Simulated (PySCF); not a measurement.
Spectrum to structure. Computed with TDDFT CAM-B3LYP/def2-SVPD, vertical, gas phase, core orbitals frozen in the response (PySCF). Geometries: PBE0-D3(BJ)/def2-SVP, one conformer each.

```json
{"state": "S1", "λ (nm)": "239.9", "f": "0.0028"}
{"state": "S2", "λ (nm)": "182.8", "f": "0.022"}
{"state": "S3", "λ (nm)": "165.0", "f": "0.376"}
{"state": "S4", "λ (nm)": "163.0", "f": "0.0068"}
{"state": "S5", "λ (nm)": "161.7", "f": "0.065"}
{"state": "S6", "λ (nm)": "156.9", "f": "0.014"}
```

Task: Which candidate is it?
A. `C1CC2(C1)CCC2`
B. `C1CCCN1CC`
C. `CC(C)=NC(C)C`
D. `C1CCCNCC1`

Result: C. Its S1, at 5.17 eV, is the lowest among the candidates; the nearest of the others has S1 at 5.98 eV. S1 is HOMO→LUMO+1 (89%). Löwdin shares by element: HOMO nitrogen 57%, carbon 28% or more (atoms not listed hold the other 16%); LUMO carbon 30% or more, hydrogen 16% or more (atoms not listed hold the other 54%). At the same level the other candidates give, for their lowest levels:
- `CCN1CCCC1`: 202 nm (f 0.019); 183 nm (f 0.016); 181 nm (f 0.041); 175 nm (f 0.120); 164 nm (f 0.007); T1 5.89 eV; HOMO -7.49, LUMO 1.45 eV
- `C1CCCNCC1`: 207 nm (f 0.001); 176 nm (f 0.041); 173 nm (f 0.106); 170 nm (f 0.002); 156 nm (f 0.003); T1 5.74 eV; HOMO -7.81, LUMO 1.37 eV
- `C1CC2(C1)CCC2`: 157 nm (f 0.004); 152 nm (f 0.010); 151 nm (f 0.057); 150 nm (f 0.074); 146 nm (f 0.008); T1 7.76 eV; HOMO -9.23, LUMO 1.43 eV

Shape of the structure used: `[CH3:1][C:2]([CH3:3])=[N:4][CH:5]([CH3:6])[CH3:7]`: C2–N4–C5–C6 -109°.
Triplets come from the Tamm–Dancoff approximation.

Time and hardware: 4 timed runs behind this (TDDFT CAM-B3LYP/def2-SVPD; inputs of 19 to 20 atoms) took 62 s to 5.1 min of wall time each, on one thread of Arm Neoverse V1 (where recorded). Some hosts were shared, so the times are rough.
